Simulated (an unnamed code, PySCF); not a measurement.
Gas-phase reaction 2 R1 + 3 R2 → 4 P1 + P2, each structure at its B3LYP-D3(BJ)/def2-TZVP stationary point, reached from a drawn start (curvature not checked).
P1, H2 (SMILES [H][H]) (charge 0, multiplicity 1):
| atom | x (Å) | y (Å) | z (Å) |
|---|---|---|---|
| H | 0.0000 | 0.0000 | 0.3720 |
| H | 0.0000 | 0.0000 | -0.3720 |
R1: H2O (SMILES O), charge 0, multiplicity 1.
R2: SiH4 (SMILES [SiH4]), charge 0, multiplicity 1.
P2: H8O2Si3 (SMILES [SiH3]O[SiH2]O[SiH3]), charge 0, multiplicity 1.

P less R. No zero-point or thermal terms. One arrangement of each flexible species, with no search for the lowest.

Cores are frozen in the correlated methods.

Programs: unnamed code; PySCF for the D3/D4 terms. Each number belongs to the level named beside it.

What reaction energy does CCSD(T)/cc-pV(T+d)Z give?

-3.36 eV

What is the computed reaction energy (r2SCAN-D3(BJ)/def2-TZVPP)?

-3.39 eV

What is the computed reaction energy (MP2/cc-pV(T+d)Z)?

-3.66 eV
